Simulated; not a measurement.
The numbers below are computed, except where a source is named.
Species: the astatine ion At79+. Configuration: [He] 2s2 2p2 (the NIST ground configuration). Code: a radial shooting solver on a logarithmic mesh with Libxc functionals. Model: Dirac Kohn-Sham, relativistic LDA (MacDonald-Vosko exchange, VWN5 correlation), spin-unpolarised, spherical densities, finite nucleus; open shells fill j = l - 1/2 first; Fermi nuclear charge, rms radius 5.5391 fm.

Spin-orbit splittings of the eigenvalues, e(l+1/2) - e(l-1/2), with zeta = 2 splitting/(2l+1) and mean radii in bohr:

| shell | occ. | splitting (eV) | zeta (eV) | <r> j=l-1/2 | <r> j=l+1/2 |
|---|---|---|---|---|---|
| 2p | 2 | 2777 | 1852 | 0.05029 | 0.05888 |
| 3p | 0 | 806.6 | 537.7 | 0.1360 | 0.1484 |

Cost: the calculation behind this took 0.03 s of wall time on one thread (processor not recorded).
